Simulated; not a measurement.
Species: Ba+. Configuration: [Xe] 4f(5/2: 1, 7/2: 0) (not the ground configuration).

Calculated with a radial shooting solver on a logarithmic mesh with Libxc functionals: Dirac Kohn-Sham, PBE, spin-unpolarised, spherical densities, finite nucleus; Fermi nuclear charge, rms radius 4.8378 fm.

Energy parts (hartree):
total: -8138.6210
kinetic: 8687.2702
electron-nucleus: -19786.9621
Hartree: 3159.3035
exchange-correlation: -198.2326

Orbitals (lengths in bohr, moments of r in powers of bohr; r(90%) holds 90 % of the orbital's charge):
orbital  occ.  eigenvalue (hartree)      <r^4>      <r>  r(90%)  small-component weight
1s1/2       2             -1368.139  2.075e-06  0.02558  0.0461                4.28e-02
2s1/2       2             -216.2458  0.0003458   0.1093   0.170                9.24e-03
2p1/2       2             -203.7113  0.0002188  0.09193   0.151                9.27e-03
2p3/2       4             -189.6822  0.0002686  0.09792   0.159                8.75e-03
3s1/2       2             -45.70587    0.01438   0.2916   0.429                2.79e-03
3p1/2       2             -40.44365    0.01351   0.2815   0.423                2.73e-03
3p3/2       4             -37.73149    0.01579   0.2934   0.440                2.59e-03
3d3/2       4             -28.49866    0.01237   0.2643   0.415                2.47e-03
3d5/2       6             -27.92043    0.01299   0.2681   0.420                2.43e-03
4s1/2       2              -9.03537     0.3851   0.6745   0.970                8.39e-04
4p1/2       2              -7.12366     0.4617   0.6977    1.02                7.75e-04
4p3/2       4              -6.56011     0.5383   0.7251    1.06                7.29e-04
4d3/2       4              -3.43985     0.9029   0.7971    1.20                5.86e-04
4d5/2       6              -3.34440     0.9500   0.8072    1.22                5.74e-04
4f5/2       1              -0.07922       3166    4.212    9.45                1.07e-04
4f7/2       0              -0.07652       4325    4.828    10.3                8.99e-05
5s1/2       2              -1.37718      14.17    1.657    2.39                1.71e-04
5p1/2       2              -0.89192      25.43    1.889    2.77                1.32e-04
5p3/2       4              -0.81896      30.50    1.975    2.90                1.21e-04

The highest occupied level is 4f5/2 at -2.156 eV. The electron density at the nucleus is 3.227e+05 e/bohr^3. Summed over all electrons, <r^2> = 76.13 bohr^2, which gives a Langevin (diamagnetic) susceptibility term of -60.3 x 10^-6 cm^3/mol.

Time and hardware: the run behind this took 0.16 s of wall time on one thread (processor not recorded).
